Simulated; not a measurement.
The structure below was handed to an optimiser as a first guess. Al(Me)(OSiH3) (intended: SMILES [CH3][Al][O][SiH3]), positions of Al1 and C2 exchanged.

```xyz
10

Al    -1.4608     1.1699     1.7261
C      0.0835    -0.0125     1.1194
H     -1.9791     0.6632     2.5456
H     -2.2025     1.4007     0.9581
H     -1.0897     2.1212     2.1208
O      0.7204    -0.5575    -0.3485
Si     1.3581    -1.0927    -1.7595
H      0.2840    -1.7711    -2.4839
H      2.4421    -2.0074    -1.4020
H      1.8442     0.0862    -2.4761
```
Charge 0, spin multiplicity 2.

Question: What does the optimisation end at, by PBE0/def2-TZVP, unrestricted as run?

Answer: After 34 energy evaluations the energy has fallen by 1560.0 kJ/mol and it rearranges, SMILES [AlH2][CH]O[SiH3]. Against the start: No longer counted as bonds: Al1–H5 (1.09 → 2.69 Å). Newly counted as bonds: C2–H5 (2.63 → 1.10 Å). The end point (C1): very flat minimum (lowest mode 19 cm⁻¹; its symmetry is not resolved).

Final geometry:
```xyz
10

Al    -1.7239     0.8656     1.5574
C     -0.1451     0.2417     0.6466
H     -1.5126     1.4506     3.0170
H     -3.1398     0.7803     0.8510
H      0.8599     0.2716     1.0872
O     -0.1804    -0.2865    -0.5994
Si     1.1775    -0.7345    -1.4558
H      0.6860    -1.4497    -2.6529
H      2.0275    -1.6124    -0.6107
H      1.9511     0.4733    -1.8405
```

Another start of this set ends 292.2 kJ/mol lower at this level (the intended structure, SMILES [CH3][Al][O][SiH3]; Cs). At the end point <S²> = 0.75. Bonds are judged by distance (1.2 times the sum of covalent radii, 1.32 for bridging hydrogen, 1.5 where pieces are held stiffly; atoms across a flat four-ring of two O, N, S or halogen bridges, and doubly bridged s-block atoms, are not joined).
